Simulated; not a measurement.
`C[CH2][Sn][Br]` + `OC1NCS1` → `CN1CSC1O` + `[CH3][Sn][Br]`  (substitution at a C–C bond)

Calculated with an electronic-structure code (gas phase, PBE0-D4/def2-TZVP geometries, no zero-point term in ΔE). CCSD(T)/CBS adds triple-zeta CCSD(T) − MP2 to the extrapolated MP2 energy (def2 sets, frozen cores). Functionals use def2-TZVPP. B3LYP here is the variant with VWN-RPA as its local correlation; programs differ in this. def2 core potentials past Kr. For Br, Sn outer-core shells are correlated without core-valence functions, which leaves a few kJ/mol of doubt a bond. Scalar relativity is left out up to krypton. One conformer a species, not always the lowest.

| level | ΔE (eV) |
| --- | --- |
| ωB97X-V | -0.24 |
| B3LYP | -0.22 |
| MP2/def2-QZVPP | -0.21 |
| MP2/CBS(def2) | -0.20 |

Q: What does CCSD(T)/CBS give? (An estimate is asked.)

A: The calculation gave: -0.20 eV. The listed levels differ from it by -0.04, -0.02, -0.01, 0.00 eV.

Largest T1 diagnostic among the species: 0.012.

CCSD(T)/CBS has its own doubt, a few kJ/mol and more with outer-core shells, so smaller differences from it don't rank the levels.

Wall times of runs on species here: PBE0-D4/def2-TZVP vibrational analysis (3 runs), 57 s to 2 min each. They ran on 2 to 4 threads of Arm Neoverse V1 or Intel Xeon 6975P-C (where recorded). Some shared hosts; development build.
